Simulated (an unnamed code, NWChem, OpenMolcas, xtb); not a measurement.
# C2H2BF (SMILES C#CBF): methods side by side

C2H2BF: 6 atoms, total charge 0, spin state singlet. As SMILES, `C#CBF`. The shape is that of a PBE0-D4/def2-TZVP optimisation.

Quantity: the dipole moment, in D. The values are calculated.

| level | kind | program | value (D) |
| --- | --- | --- | --- |
| GFN2-xTB | semi-empirical | xtb | 1.53 |
| GFN0-xTB | semi-empirical | xtb | 1.38 |
| GFN1-xTB | semi-empirical | xtb | 1.65 |
| HF/ANO-RCC-MB (DKH2) | Hartree–Fock | OpenMolcas | 1.80 |
| HF/STO-3G | Hartree–Fock | unnamed code | 0.71 |
| HF/3-21G | Hartree–Fock | unnamed code | 1.90 |
| HF/def2-SVP | Hartree–Fock | unnamed code | 1.77 |
| HF/6-311+G** | Hartree–Fock | unnamed code | 1.84 |
| SVWN5/6-31G** (spherical functions) | LDA | unnamed code | 1.45 |
| M06-2X/MINI | hybrid meta-GGA | NWChem | 1.05 |

The values span 0.71 to 1.90 D. Magnitudes only: a small dipole may point the other way at some levels. Sets without polarisation functions give poor dipoles.
